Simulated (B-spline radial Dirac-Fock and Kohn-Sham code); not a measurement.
**How the binding energies of Lr⁷¹⁺ add up**

System: Lr⁷¹⁺ in the configuration [Ar] 3d10 4s2 4p2; nuclear rms radius 5.9465 fm (A = 266).

Input of the calculation (task.json; shells as n, l, electrons):

```json
{"items": [{
  "Z": 103,
  "q": 71,
  "cfg": [[1, 0, 2], [2, 0, 2], [2, 1, 6], [3, 0, 2], [3, 1, 6], [3, 2, 10], [4, 0, 2], [4, 1, 2]],
  "A": 266,
  "rrms": 5.9465,
  "do": ["binding"]
}]}
```

Run with: `python xray_run.py task.json out`

Level of theory: Dirac-Fock energy differences between relaxed states, corrected for Breit and QED terms; a radial atomic solver. Electron correlation is not included. Energies are counted from the vacuum level.

All terms are in eV, carry their sign (relaxation lowers the binding energy) and add up to the binding energy; ⟨r⟩ is the mean radius of the orbital in the initial state.

```
  subshell  −ε (Koopmans)  relaxation    Breit  self-energy  vacuum polarisation  binding energy  ⟨r⟩ (bohr)
    K (1s)       159043.7      -68.10  -718.03      -550.98               164.89        157871.5       0.011
   L1 (2s)        35107.3      -24.64   -96.78       -98.57                29.10         34916.4       0.047
L2 (2p1/2)        34147.0      -30.75  -159.24       -15.34                 5.26         33947.0       0.037
L3 (2p3/2)        27282.1      -22.97   -76.90        -9.40                -0.77         27172.1       0.049
   M1 (3s)        12547.1       -4.76   -22.53       -24.03                 7.20         12503.0       0.121
M2 (3p1/2)        12118.0       -5.94   -36.31        -4.52                 1.47         12072.7       0.113
M3 (3p3/2)        10408.5       -4.07   -17.12        -2.90                -0.24         10384.2       0.132
M4 (3d3/2)         9781.7       -5.84   -16.02         1.15                -0.28          9760.7       0.113
M5 (3d5/2)         9458.3       -5.10   -11.07         0.38                -0.25          9442.2       0.119
   N1 (4s)         6127.0       -0.54    -7.89        -8.26                 2.48          6112.8       0.241
 N2,3 (4p)         5548.8       -0.49    -7.90        -1.22                 0.12          5539.3       0.263
```

For the deepest level, K (1s), the Breit terms make up -0.455 % of the binding energy, QED -0.245 % and orbital relaxation -0.043 %.

Spin-orbit splittings: 2p 6774.9 eV, 3p 1688.5 eV, 3d 318.5 eV.

Going to the tabulated ground configuration of the next ion removes an electron from N2,3 (4p), computed at 5539.3 eV. NIST lists 5920 ± 60 eV as the ionisation energy of this species (theoretical), +380.67 eV from the computed value. Where a p, d or f shell is open in either ion the computed value averages over both j values and all terms, while the table refers to the lowest levels; that difference holds spin-orbit splitting (largest in heavy or highly charged ions), term energies where several electrons share open shells, and correlation, and it can reach 10 % or more.
